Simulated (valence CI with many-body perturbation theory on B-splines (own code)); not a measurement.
The numbers below are computed, except where a source is named.
Lr52+: magnetic and hyperfine properties of the levels

Level of theory: configuration interaction combined with many-body perturbation theory (CI+MBPT): five valence electrons over a frozen Dirac-Fock core [Kr] 4d10, radial functions for each j: 7 s, 7 p, 7 d, 7 f, 4 g, 2 h, with the one-electron correlation potential Σ1 (screened to all orders), the two-electron term Σ2, the three-electron term Σ3, Breit, model QED; selected single and double excitations, second order for the rest (own B-spline code, finite nucleus).

The last digits are not significant, and no measured levels were compared; by estimate large intervals hold to a few tenths of a per cent, small ones and those within an open d or f shell to about a per cent. Among the levels kept, up to 500 cm⁻¹ of a level comes from second order outside the variational space, and about a tenth of that is noise between levels of different J, which matters for small intervals. Only levels of the ground parity were solved; by the run's estimate the other parity begins above the list, which can be wrong where configurations are misplaced.

A/g_I is the dipole constant over the nuclear g factor μ/I (μ in nuclear magnetons, uniformly magnetised nucleus), B/Q the quadrupole constant per barn. Both hold the static response of the core; the bare values leave it out. Large factors of s and p1/2 electrons are usually good to 5 to 10 %; those of open d and f shells near neutrality can be off by tens of per cent, and small factors of p3/2, d and f electrons come from cancelling terms and can be off by a factor of two or in sign, in half-filled shells by more. B is blank for J = 1/2, where it vanishes, and for nearly pure S terms. Energies count from the lowest level.

Levels are named by their leading jj configuration (3d3/2^4 stands for four electrons in 3d with j = 3/2), which in mixed levels can hold well under half, so a name can repeat and another be missing. Letters in brackets count levels of one name in rising energy.

| Level | E (eV) | g | A/g_I (MHz) | A/g_I bare | B/Q (MHz/b) | B/Q bare |
| --- | --- | --- | --- | --- | --- | --- |
| (4f5/2^5) J=5/2 | 0.000 | 0.759 | 21000 | 20200 | -21300 | -19400 |
| (4f5/2^4 4f7/2) J=7/2 [a] | 22.236 | 0.976 | 14300 | 14400 | -17700 | -16200 |
| (4f5/2^4 4f7/2) J=5/2 [a] | 23.814 | 0.907 | 17000 | 17000 | -12700 | -11300 |
| (4f5/2^4 4f7/2) J=3/2 [a] | 24.784 | 0.834 | 20300 | 20100 | -6340 | -5590 |
| (4f5/2^4 4f7/2) J=1/2 | 26.952 | -0.046 | 47000 | 43000 |  |  |
| (4f5/2^4 4f7/2) J=15/2 | 27.858 | 0.988 | 14900 | 15300 | 5160 | 4150 |
| (4f5/2^4 4f7/2) J=9/2 [a] | 28.785 | 1.001 | 14200 | 14600 | -7800 | -7230 |
| (4f5/2^4 4f7/2) J=11/2 [a] | 30.393 | 0.996 | 14600 | 15100 | -1030 | -1130 |
| (4f5/2^4 4f7/2) J=13/2 | 31.121 | 0.988 | 14900 | 15300 | -1270 | -1470 |
| (4f5/2^4 4f7/2) J=7/2 [b] | 32.907 | 1.060 | 12600 | 13300 | 1330 | 1150 |
| (4f5/2^4 4f7/2) J=9/2 [b] | 35.864 | 1.067 | 12800 | 13600 | 14600 | 13100 |
| (4f5/2^4 4f7/2) J=5/2 [b] | 38.081 | 1.234 | 7830 | 9350 | 3360 | 2900 |
| (4f5/2^4 4f7/2) J=11/2 [b] | 39.472 | 1.093 | 12400 | 13400 | 27800 | 24900 |
| (4f5/2^4 4f7/2) J=3/2 [b] | 40.725 | 1.482 | -593 | 1880 | 12000 | 10700 |
| (4f5/2^3 4f7/2^2) J=9/2 [a] | 48.506 | 1.033 | 12100 | 12500 | -13900 | -12700 |
| (4f5/2^3 4f7/2^2) J=5/2 [a] | 49.650 | 0.913 | 17100 | 17200 | -14300 | -12900 |
| (4f5/2^3 4f7/2^2) J=15/2 [a] | 50.719 | 1.053 | 12900 | 13600 | -3170 | -3250 |
| (4f5/2^3 4f7/2^2) J=3/2 [a] | 51.162 | 0.764 | 21100 | 20300 | 335 | 209 |
| (4f5/2^3 4f7/2^2) J=11/2 [a] | 51.277 | 1.042 | 12600 | 13100 | -9690 | -8870 |
| (4f5/2^3 4f7/2^2) J=7/2 [a] | 51.310 | 1.057 | 11200 | 11700 | 297 | 276 |
| (4f5/2^3 4f7/2^2) J=1/2 | 51.723 | 0.192 | 44100 | 41800 |  |  |
| (4f5/2^4 4f7/2) J=7/2 [c] | 52.112 | 1.247 | 7750 | 9380 | 29100 | 26000 |
| (4f5/2^3 4f7/2^2) J=13/2 [a] | 52.146 | 1.046 | 12900 | 13500 | -7040 | -6570 |
| (4f5/2^3 4f7/2^2) J=17/2 [a] | 52.811 | 1.016 | 13700 | 14100 | 13300 | 11800 |
| (4f5/2^3 4f7/2^2) J=5/2 [b] | 54.486 | 1.153 | 8280 | 9130 | 1650 | 1560 |
| (4f5/2^3 4f7/2^2) J=7/2 [b] | 55.014 | 0.985 | 15400 | 15900 | -2120 | -1930 |
| (4f5/2^3 4f7/2^2) J=9/2 [b] | 55.541 | 1.078 | 11500 | 12200 | 11900 | 10600 |
| (4f5/2^3 4f7/2^2) J=15/2 [b] | 56.336 | 1.002 | 14100 | 14500 | 2500 | 2220 |
| (4f5/2^3 4f7/2^2) J=19/2 | 56.652 | 1.025 | 13600 | 14200 | 20500 | 18200 |
| (4f5/2^3 4f7/2^2) J=21/2 | 56.776 | 1.027 | 13700 | 14300 | 27300 | 24300 |
| (4f5/2^3 4f7/2^2) J=9/2 [c] | 56.801 | 1.034 | 13300 | 13800 | -859 | -825 |
| (4f5/2^3 4f7/2^2) J=3/2 [b] | 56.829 | 1.576 | -6940 | -4620 | 8860 | 7920 |
| (4f5/2^3 4f7/2^2) J=17/2 [b] | 57.529 | 0.996 | 14600 | 15000 | -294 | -254 |
| (4f5/2^3 4f7/2^2) J=11/2 [b] | 57.587 | 1.012 | 14200 | 14700 | -1580 | -1500 |
| (4f5/2^3 4f7/2^2) J=13/2 [b] | 57.746 | 1.000 | 14800 | 15300 | -427 | -410 |
| (4f5/2^3 4f7/2^2) J=13/2 [c] | 58.409 | 1.012 | 13800 | 14200 | 775 | 689 |
| (4f5/2^3 4f7/2^2) J=11/2 [c] | 59.541 | 1.118 | 10500 | 11300 | 24100 | 21600 |
| (4f5/2^3 4f7/2^2) J=9/2 [d] | 59.558 | 1.047 | 13300 | 14000 | 2020 | 1760 |
| (4f5/2^3 4f7/2^2) J=5/2 [c] | 60.011 | 0.846 | 19500 | 19300 | 10000 | 8970 |
| (4f5/2^3 4f7/2^2) J=15/2 [c] | 61.501 | 1.064 | 12400 | 13100 | 8190 | 7030 |

Run time: the run behind this took 8.1 min on one thread of Arm Neoverse V1. The host was shared, so the time is rough.
